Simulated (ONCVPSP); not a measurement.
# chromium (Cr): excitation energies, all-electron against ONCV

```
Element                 : Cr
Generator               : ONCVPSP 4.0.1
Type                    : optimised norm-conserving Vanderbilt (ONCV)
Functional              : LDA (Perdew-Wang 92)
Relativity              : fully relativistic
Frozen core             : [Ne]
Valence charge          : 14
Reference configuration : 3s2 3p6 3d5 4s1
Partial waves           : 3s+4s: rc 1.55 bohr, ncon 4, nbas 9, qcut 7.9 1/bohr, 2 projectors; 3p: rc 0.95 bohr, ncon 4, nbas 8, qcut 10.1 1/bohr, 1 projector; 3d: rc 2.05 bohr, ncon 4, nbas 8, qcut 8.4 1/bohr, 2 projectors, debl 2 Ha
Local potential         : polynomial inside 0.80 bohr (lpopt 5, dvloc0 0 Ha)
Core correction         : polynomial model core, fcfact 0.6
```

Open shells are filled in proportion to 2j + 1.

Energies are relative to the spin-unpolarised reference configuration 3s2 3p6 3d5 4s1; without spin polarisation the order of configurations can differ from experiment. Not all tests gave a result: 1 of 4 tests not solved or not reliable.

```csv
valence configuration,charge,ΔE all-electron (eV),error AE − PS (meV)
3s2 3p6 3d5 4s0,+1,7.133,+7.5
3s2 3p6 3d4 4s0,+2,23.477,+17
3s2 3p6 3d4 4s1 4p1,0,3.617,+51
```

Cost: the ONCVPSP run behind this took 4.2 s of wall time on one thread (processor not recorded).
